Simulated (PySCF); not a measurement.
Match each property card to its molecule.

Structures:
1. `[CH3][Ge]([CH3])([CH3])[c]1ccccc1`
2. `FC1=NSC=N1`
3. `[H]B([H])([H])<-N(C)(C)CC`
4. `C=C[C@H]1CN1`

Card P (geometry PBE0-D3(BJ)/def2-SVP):
- Rotational constants A, B, C: 1.938, 0.622, 0.561 GHz
- Static isotropic polarisability (PBE0/def2-SVPD): 135.0 au
- Dipole moment (PBE0/def2-SVPD): 0.19 D
- 13C chemical shifts (computed TMS as zero) by class (GIAO B3LYP/pcSseg-1 (pcSseg-2 on Ge)): 150.6 (1 C), 139.3 (2 C), 134.5 (1 C), 133.9 (2 C), -1.3 (3 C) ppm
- Lowest triplet excitation (Tamm–Dancoff) (TDA PBE0/def2-SVPD): 4.03 eV
- Strongest line among the 15 lowest singlet transitions (TDDFT PBE0/def2-SVPD): S6/S7 at 6.76 eV (183 nm, f = 0.783 summed over these states)
- Isotropic shieldings of nuclei other than C and H, by class (GIAO B3LYP/pcSseg-1 (pcSseg-2 on Ge)): 1307 (1 Ge) ppm

Card Q (geometry PBE0-D3(BJ)/def2-SVP):
- Rotational constants A, B, C: 4.392, 2.635, 2.576 GHz
- Static isotropic polarisability (wB97X-D/def2-SVPD): 76.7 au
- Largest of the computed one-bond spin–spin couplings (means over like bonds) (B3LYP/pcJ-1, spin–dipole term left out for some pairs): 13C–1H +145.7 (×6), 13C–1H +142.2 (×2), 13C–1H +134.9 (×3), 11B–1H +111.1 (×3), 13C–13C +40.1, 15N–13C -6.1 (×2), 15N–13C -5.0, 15N–11B -4.4 Hz
- Dipole moment (wB97X-D/def2-SVPD): 4.91 D
- HOMO energy (wB97X-D/def2-SVPD): -9.49 eV

Card R (geometry PBE0-D3(BJ)/def2-SVP):
- Rotational constants A, B, C: 7.783, 2.778, 2.048 GHz
- Static isotropic polarisability (PBE0/def2-SVPD): 51.6 au
- 13C chemical shifts (computed TMS as zero) by class (GIAO B97-2/pcSseg-2): 184.0 (1 C), 175.9 (1 C) ppm
- Dipole moment (PBE0/def2-SVPD): 3.00 D
- Lowest singlet excitation (TDDFT PBE0/def2-SVPD): 5.36 eV (231 nm, f = 0.001)
- Point group: Cs
- Strongest line among the 10 lowest singlet transitions (TDDFT PBE0/def2-SVPD): S2 at 5.75 eV (216 nm, f = 0.088)

Card S (geometry PBE0-D3(BJ)/def2-SVP):
- Rotational constants A, B, C: 12.068, 3.827, 3.509 GHz
- Static isotropic polarisability (wB97X-D/def2-SVPD): 55.5 au
- HOMO energy (wB97X-D/def2-SVPD): -8.82 eV
- 13C chemical shifts (computed TMS as zero) by class (GIAO KT3/pcSseg-2): 141.6 (1 C), 103.7 (1 C), 34.1 (1 C), 33.5 (1 C) ppm
- Point group: C1
- Strongest line among the 10 lowest singlet transitions (TDDFT wB97X-D/def2-SVPD): S1 at 6.38 eV (194 nm, f = 0.191)
- Dipole moment (wB97X-D/def2-SVPD): 1.58 D

Species are written as SMILES; each is one conformer at its optimised geometry, gas phase, non-relativistic unless stated; the electronic structure was computed with PySCF and density fitting. NMR classes are plain means over equivalent atoms (diastereotopic ones count apart unless rotation or inversion swaps them), as if these changed places fast.

Question: Which card belongs to which structure?

Answer: P = 1, Q = 3, R = 2, S = 4. What ties each card to its structure:
- 1 (card P), C9H14Ge, monoisotopic mass 196.0 u, 10 heavy atoms: 9 C in 5 classes; the least shielded carbon (150.6 ppm) is a carbon bonded to 2 C and Ge; an asymmetric top with C = 0.561 GHz, the lowest such constant on the cards; polarisability 135.0 au for 100 electrons; dipole 0.19 D. NMR values of atoms bound to Ge lack the spin–orbit term that these neighbours bring.
- 2 (card R), C2HFN2S, monoisotopic mass 104.0 u, 6 heavy atoms: 2 C in 2 classes; point group Cs; the least shielded carbon (184.0 ppm) is an aromatic CH next to a ring nitrogen; an asymmetric top with C = 2.048 GHz; polarisability 51.6 au for 52 electrons; dipole 3.00 D.
- 3 (card Q), C4H14BN, monoisotopic mass 87.1 u, 6 heavy atoms: an asymmetric top with C = 2.576 GHz; polarisability 76.7 au for 50 electrons; dipole 4.91 D.
- 4 (card S), C4H7N, monoisotopic mass 69.1 u, 5 heavy atoms: 4 C in 4 classes; the least shielded carbon (141.6 ppm) is an alkene CH carbon; an asymmetric top with C = 3.509 GHz, the highest such constant on the cards; polarisability 55.5 au for 38 electrons; dipole 1.58 D.

Wall time of the runs: B97-2/pcSseg-2 NMR shielding (7 atoms), 21 s; KT3/pcSseg-2 NMR shielding (12 atoms), 45 s; TDDFT wB97X-D/def2-SVPD (2 runs, 12 to 20 atoms), 36 s to 1.9 min each; B3LYP/pcSseg-1 Ge:pcSseg-2 NMR shielding (24 atoms), 98 s; TDDFT PBE0/def2-SVPD (2 runs, 7 to 24 atoms), 40 s to 3.4 min each; B3LYP/pcJ-1 indirect spin-spin coupling (20 atoms), 2.5 min; PBE0-D3(BJ)/def2-SVP geometry optimisation (4 runs, 7 to 24 atoms), 20 s to 6.6 min each. They ran on one thread of AMD EPYC or Arm Neoverse V1 (where recorded). Each time covers all that its run computed. Some hosts were shared, so the times are rough.
